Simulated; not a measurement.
All-electron atom: Ar I in [Ar] (the NIST ground configuration). Method: non-relativistic Kohn-Sham, PBE, spin-polarised, spherical densities, point nucleus; computed with a radial shooting solver on a logarithmic mesh with Libxc functionals.

Unscreened Slater integrals over Kohn-Sham orbitals (hartree). They are taken over the spin-up orbitals.

integral,value
"F0(3p,3p)",0.54699
"F2(3p,3p)",0.26938
"F0(3p,3s)",0.58847
"G1(3p,3s)",0.38390
"F0(3p,2p)",0.75752
"F2(3p,2p)",0.12387
"G0(3p,2p)",0.047931
"G2(3p,2p)",0.048290
"F0(3p,2s)",0.74819
"G1(3p,2s)",0.036613
"F0(3s,3s)",0.63942
"F0(3s,2p)",0.85607
"G1(3s,2p)",0.062307
"F0(3s,2s)",0.84733
"G0(3s,2s)",0.049949
"F0(2p,2p)",2.4280
"F2(2p,2p)",1.1304
"F0(2p,2s)",2.2761
"G1(2p,2s)",1.3392
"F0(2s,2s)",2.1759

The calculation behind this took 0.2 s (wall time) on one thread (processor not recorded).
